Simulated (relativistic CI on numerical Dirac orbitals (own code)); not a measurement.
**Line list: Electric-dipole lines, Cn24+**

Computed by Dirac-Coulomb-Breit CI, separate exchange-only KLI orbitals for each configuration, model QED, unscaled Slater integrals (own radial code, finite nucleus).

Configuration list (outside the closed core [Kr] 4d10 4f14 5p6 5d10): 5s2.5f8.6s2, 5s2.5f10, 5s2.5f9.6s, 5s2.5f8.6s.6p, 5s2.5f6.6s2.6p2, 5s2.5f7.6s2.7s, 5s.5f9.6s2, 5f10.6s2. The list is cut by size and lacks configurations that can hold low levels.

```csv
λ vac (Å),Lower,Upper,A (s⁻¹),E lower (cm⁻¹),E upper (cm⁻¹)
292.65,5s2.5f8.6s2 5G_6 [1],5s2.5f9.6s 5H°_7 [400],7.29e+08,0,341707
295.26,5s2.5f8.6s2 5G_6 [1],5s2.5f9.6s 3I°_7 [394],2.99e+09,0,338688
296.02,5s2.5f8.6s2 5G_6 [1],5s2.5f9.6s 3I°_5 [393],3.79e+08,0,337813
296.55,5s2.5f8.6s2 5G_6 [1],5s2.5f8.6s.6p 7G°_7 [388],4.89e+09,0,337207
297.15,5s2.5f8.6s2 5G_6 [1],5s2.5f8.6s.6p 9F°_5 [386],8.72e+08,0,336534
298.53,5s2.5f8.6s2 5G_6 [1],5s2.5f9.6s 5I°_5 [382],1.13e+08,0,334971
303.43,5s2.5f8.6s2 5D_4 [2],5s2.5f8.6s.6p 9F°_5 [386],4.49e+08,6966,336534
304.47,5s2.5f8.6s2 5G_6 [1],5s2.5f9.6s 3H°_5 [367],1.70e+07,0,328444
304.87,5s2.5f8.6s2 5D_4 [2],5s2.5f9.6s 5I°_5 [382],2.48e+07,6966,334971
305.35,5s2.5f8.6s2 5D_4 [2],5s2.5f9.6s 3F°_3 [380],3.98e+07,6966,334456
311.48,5s2.5f8.6s2 5G_6 [1],5s2.5f9.6s 3I°_6 [351],9.53e+07,0,321043
313.59,5s2.5f8.6s2 5D_4 [2],5s2.5f9.6s 3H°_4 [361],4.95e+07,6966,325856
315.17,5s2.5f8.6s2 5G_6 [1],5s2.5f9.6s 3I°_7 [341],1.69e+08,0,317290
315.67,5s2.5f8.6s2 3P_2 [3],5s2.5f9.6s 3P°_2 [398],6.68e+07,24347,341130
317.96,5s2.5f8.6s2 3P_2 [3],5s2.5f8.6s.6p 7F°_2 [395],1.51e+08,24347,338853
318.26,5s2.5f8.6s2 5G_6 [1],5s2.5f9.6s 5H°_6 [335],2.24e+07,0,314205
318.47,5s2.5f8.6s2 5D_4 [2],5s2.5f9.6s 3H°_4 [350],1.27e+08,6966,320966
319.17,5s2.5f8.6s2 3P_2 [3],5s2.5f9.6s 5F°_1 [392],9.59e+07,24347,337664
320.25,5s2.5f8.6s2 5D_4 [2],5s2.5f9.6s 5H°_5 [347],2.05e+07,6966,319223
320.80,5s2.5f8.6s2 5D_4 [2],5s2.5f9.6s 3F°_4 [345],4.82e+08,6966,318684
322.03,5s2.5f8.6s2 5G_6 [1],5s2.5f9.6s 5I°_7 [329],3.07e+07,0,310531
322.47,5s2.5f8.6s2 3P_2 [3],5s2.5f9.6s 3F°_3 [380],2.80e+07,24347,334456
323.39,5s2.5f8.6s2 5G_6 [1],5s2.5f9.6s 3K°_6 [326],1.26e+08,0,309225
324.99,5s2.5f8.6s2 5D_4 [2],5s2.5f9.6s 3H°_5 [338],2.39e+07,6966,314670
325.73,5s2.5f8.6s2 5G_6 [1],5s2.5f8.6s.6p 7F°_6 [322],9.09e+08,0,307002
328.14,5s2.5f8.6s2 5G_6 [1],5s2.5f9.6s 3H°_6 [319],3.06e+07,0,304751
330.12,5s2.5f8.6s2 5D_4 [2],5s2.5f9.6s 5F°_4 [327],5.58e+07,6966,309884
331.03,5s2.5f8.6s2 5G_6 [1],5s2.5f9.6s 3I°_7 [315],1.13e+07,0,302091
334.01,5s2.5f8.6s2 7F_5 [4],5s2.5f9.6s 3I°_5 [393],1.27e+08,38422,337813
335.44,5s2.5f8.6s2 7F_5 [4],5s2.5f8.6s.6p 9F°_5 [386],5.97e+08,38422,336534
337.21,5s2.5f8.6s2 7F_5 [4],5s2.5f9.6s 5I°_5 [382],8.69e+07,38422,334971
337.35,5s2.5f8.6s2 3P_2 [3],5s2.5f9.6s 5P°_2 [349],4.77e+07,24347,320779
338.31,5s2.5f8.6s2 7F_6 [7],5s2.5f9.6s 5H°_7 [400],2.41e+07,46121,341707
339.23,5s2.5f8.6s2 5G_6 [1],5s2.5f9.6s 5H°_6 [302],4.90e+07,0,294783
339.31,5s2.5f8.6s2 5D_4 [2],5s2.5f9.6s 3H°_4 [312],3.40e+07,6966,301681
339.65,5s2.5f8.6s2 7F_6 [7],5s2.5f9.6s 3H°_6 [397],1.85e+07,46121,340544
340.24,5s2.5f8.6s2 7F_3 [6],5s2.5f8.6s.6p 7F°_2 [395],1.78e+08,44942,338853
341.80,5s2.5f8.6s2 7F_6 [7],5s2.5f9.6s 3I°_7 [394],6.23e+07,46121,338688
343.54,5s2.5f8.6s2 7F_6 [7],5s2.5f8.6s.6p 7G°_7 [388],4.67e+07,46121,337207
351.75,5s2.5f8.6s2 7F_1 [8],5s2.5f8.6s.6p 7F°_2 [395],1.15e+08,54558,338853
356.81,5s2.5f8.6s2 7F_5 [4],5s2.5f9.6s 3F°_4 [345],5.21e+07,38422,318684
365.31,5s2.5f8.6s2 7F_3 [6],5s2.5f9.6s 3F°_4 [345],3.64e+07,44942,318684
372.33,5s2.5f8.6s2 7F_5 [4],5s2.5f8.6s.6p 7F°_6 [322],4.31e+07,38422,307002
383.32,5s2.5f8.6s2 7F_6 [7],5s2.5f8.6s.6p 7F°_6 [322],3.69e+07,46121,307002
494.33,5s2.5f8.6s2 5D_4 [2],5s2.5f9.6s 5F°_5 [156],7.41e+06,6966,209259
```

Terms are leading LS components. Brackets give the number of a level in order of energy, since labels repeat. The list gives strong lines, with weight on those to low levels, without lines whose two gauges differ by over a factor of 2.5, among the lowest 400 of 9554 levels, so that lines to higher ones, which can be the strongest, are missing. Levels whose partners in the same complex of configurations lie outside the list can be far off, and so can their lines. Rates are taken at the computed energies, electric ones in the length gauge.

At this charge energies of transitions that change n are usually good to better than 1 %, and those within a shell (Δn = 0) to a few per cent. Terms inside the open d or f shell come out 10 to 20 % too wide with unscaled integrals.

Problem. From the table, what is the radiative lifetime of 5s2.5f8.6s.6p 9F°_5?

Solution. The listed rates from this level add up to about 1.92e+09 s⁻¹, 97 % of its decay; with all channels τ = 5.07e-10 s.

LS names give the leading component of a level, which can be under half, so a name can repeat, a term be missing and a line seem to break the LS rules.

Timing: the run behind this took 20 s of wall time on one thread (processor not recorded).
